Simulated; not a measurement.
Problem. All-electron atom: neutral hassium in [Rn] 5f14 6d6 7s2. All-electron calculation, Dirac Kohn-Sham, PBE, spin-unpolarised, spherical densities, point nucleus; open shells fill j = l - 1/2 first. Program: a radial shooting solver on a logarithmic mesh with Libxc functionals. Some entries of the table are withheld. Estimate them.

| orbital | occ. | eigenvalue (hartree) | <1/r> (bohr^-1) | <r^2> (bohr^2) |
|---|---|---|---|---|
| 1s1/2 | 2 | -6412.605 | 173.9 | 0.0001581 |
| 2s1/2 | 2 | -1280.000 | 45.85 | 0.002267 |
| 2p1/2 | 2 | -1238.499 | 45.50 | 0.001494 |
| 2p3/2 | 4 | -912.6414 | 27.52 | 0.002648 |
| 3s1/2 | 2 | -338.9506 | 16.13 | 0.01492 |
| 3p1/2 | 2 | -320.5072 | 15.95 | 0.01317 |
| 3p3/2 | 4 | -242.3378 | 11.16 | 0.01917 |
| 3d3/2 | 4 | -215.8887 | 11.06 | (1) |
| 3d5/2 | 6 | -201.9943 | 10.30 | (2) |
| 4s1/2 | 2 | -94.53320 | 6.859 | 0.06739 |
| 4p1/2 | 2 | (3) | 6.716 | 0.06600 |
| 4p3/2 | 4 | (4) | 5.085 | 0.09056 |
| 4d3/2 | 4 | -51.28622 | 4.917 | 0.08660 |
| 4d5/2 | 6 | -47.62753 | 4.647 | 0.09371 |
| 4f5/2 | 6 | -30.90239 | 4.427 | 0.08152 |
| 4f7/2 | 8 | -29.84325 | 4.326 | 0.08468 |
| 5s1/2 | 2 | -23.39948 | 3.143 | 0.2653 |
| 5p1/2 | 2 | -19.71428 | 3.018 | 0.2787 |
| 5p3/2 | 4 | -13.63761 | 2.387 | 0.3810 |
| 5d3/2 | 4 | -8.45800 | 2.177 | 0.4397 |
| 5d5/2 | 6 | -7.58575 | 2.065 | 0.4779 |
| 6s1/2 | 2 | -3.82162 | 1.354 | 1.173 |
| 6p1/2 | 2 | -2.59824 | 1.229 | 1.391 |
| 5f5/2 | 6 | -1.61714 | 1.647 | 0.7419 |
| 6p3/2 | 4 | -1.47792 | 0.9537 | 2.106 |
| 5f7/2 | 8 | -1.45249 | 1.602 | 0.7827 |
| 7s1/2 | 2 | -0.27983 | 0.4568 | 8.871 |
| 6d3/2 | 4 | -0.22007 | 0.6513 | 4.775 |
| 6d5/2 | 2 | -0.15148 | 0.5915 | 5.895 |

Solution. 
(1) 3d3/2 <r^2> (bohr^2): 0.01409
(2) 3d5/2 <r^2> (bohr^2): 0.01562
(3) 4p1/2 eigenvalue (hartree): -85.93833
(4) 4p3/2 eigenvalue (hartree): -64.00139

Run time: the run behind this took 0.24 s (wall time) on one thread (processor not recorded).
